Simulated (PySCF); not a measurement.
Identify the unknown among the candidates.

All candidates are C5H9NOSi.

- Rotational structure: rotational constants A, B, C: 3.356, 1.190, 0.929 GHz [PBE0-D3(BJ)/def2-SVP]
- UV, first state: lowest singlet excitation: 7.21 eV (172 nm, f = 0.003) [TDDFT wB97X-D/def2-SVPD]
- UV, strongest line: among the 6 lowest singlet transitions: S6 at 8.19 eV (151 nm, f = 0.017) [TDDFT wB97X-D/def2-SVPD]
- Polarisability: 90.2 au [wB97X-D/def2-SVPD]
- Dipole: 4.91 D [wB97X-D/def2-SVPD]

Gas-phase values; electronic properties from PySCF, density fitting. Levels stand in brackets. One conformer (not necessarily the lowest) at the PBE0-D3(BJ)/def2-SVP geometry, without solvent, vibrations or thermal averaging.

Problem. Which candidate is it?
A. `N#C[C@@H]1C[SiH2]CCO1`
B. `N#C[C@@H]1COCC[SiH2]1`
C. `C[Si@@H]1CC[C@H](C#N)O1`
D. `Cn1cccc1O[SiH3]`

Solution. A. It is `N#C[C@@H]1C[SiH2]CCO1`. Numbering: `[N:1]#[C:2][C@@H:3]1[CH2:4][SiH2:5][CH2:6][CH2:7][O:8]1`. Its formula, C5H9NOSi, gives 3 degrees of unsaturation: 1 ring and 2 π bonds in the structure found. The optimised geometry has point group C1 and is an asymmetric top.

The others, at the same levels:
- `N#C[C@@H]1COCC[SiH2]1` fails: its computed strongest line among the 6 lowest singlet transitions is S3 at 7.69 eV (161 nm, f = 0.023) (against S6 at 8.19 eV), rotational constant A is 3.030 GHz (against 3.356 GHz) and smallest rotational constant is 0.974 GHz (against 0.929 GHz).
- `Cn1cccc1O[SiH3]` fails: its computed lowest singlet excitation is 5.34 eV (232 nm, f = 0.000) (against 7.21 eV), strongest line among the 6 lowest singlet transitions is S2 at 6.05 eV (205 nm, f = 0.168) (against S6 at 8.19 eV) and static isotropic polarisability is 95.3 au (against 90.2 au).
- `C[Si@@H]1CC[C@H](C#N)O1` fails: its computed lowest singlet excitation is 7.47 eV (166 nm, f = 0.001) (against 7.21 eV), static isotropic polarisability is 86.3 au (against 90.2 au) and rotational constant A is 2.454 GHz (against 3.356 GHz).

Each candidate is one conformer, not necessarily the lowest. The conformers computed, where there is a choice (atom-mapped SMILES and torsion angles):
- `[CH3:1][n:2]1[cH:3][cH:4][cH:5][c:6]1[O:7][SiH3:8]`: C5–C6–O7–Si8 1°

The conformers of `N#C[C@@H]1C[SiH2]CCO1`, `N#C[C@@H]1COCC[SiH2]1` and `C[Si@@H]1CC[C@H](C#N)O1` aren't listed.

Wall times with 17 atoms in the input: TDDFT wB97X-D/def2-SVPD (4 runs), 81 s to 2.8 min each; PBE0-D3(BJ)/def2-SVP geometry optimisation (3 runs), 56 s to 3.6 min each. They ran on one thread of Intel Xeon at 2.5 GHz (where recorded). This isn't a like-for-like benchmark. Some hosts were shared, so the times are rough.
